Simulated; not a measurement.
Values are calculated unless marked as measured or tabulated.
Valence configurations of Sg I (all share [Rn]). Level of theory: scalar-relativistic Kohn-Sham, LDA (Slater exchange, Perdew-Wang correlation), spin-polarised, spherical densities, finite nucleus; open shells are filled with parallel spins first (spin-orbit coupling, left out, can overturn this in heavy ions); Fermi nuclear charge, rms radius 5.97 fm (estimated from 0.836 A^(1/3) + 0.57 fm) (a radial shooting solver on a logarithmic mesh with Libxc functionals). Energies are relative to 5f14 6d4 7s2; eigenvalues in eV for spin up.

valence               E (eV)  moment (Bohr magnetons)    e(5f)    e(6d)   e(7p)    e(7s)
5f14 6d4 7s2           0.000                        4  -29.693   -4.514       -   -7.590
5f13 6d4 7s2 7p1      31.516                        6  -38.958   -8.068  -2.638   -9.819
5f14 6d4 7s1 7p1       4.283                        6  -31.488   -6.212  -2.537   -9.103
5f12 6d4 7s2 7p2      70.633                        8  -48.593  -11.826  -3.663  -11.990
5f14 6d5 7s1           1.200                        6  -28.372   -4.025       -   -7.422
5f14 6d4.5 7s1 7p0.5   2.597                        6  -29.913   -5.120  -2.052   -8.276
5f14 6d2 7s2 7p2       8.582                        4  -36.503   -9.111  -3.481  -10.964
5f13 6d5 7s2          26.791                        6  -35.391   -5.541       -   -7.959
5f14 6d4 7s1.5 7p0.5   2.218                        5  -30.639   -5.409  -2.065   -8.392
5f14 6d3 7s2 7p1       3.633                        4  -33.066   -6.841  -2.571   -9.343

NIST lists [Rn] 5f14 6d4 7s2 as the ground configuration; this level of theory agrees among the configurations tried. The energies are those of spherical high-spin densities, not of single terms.

Run times: 10 timed runs behind this took 0.43 to 0.48 s of wall time each (median 0.46 s), on one thread (processor not recorded).
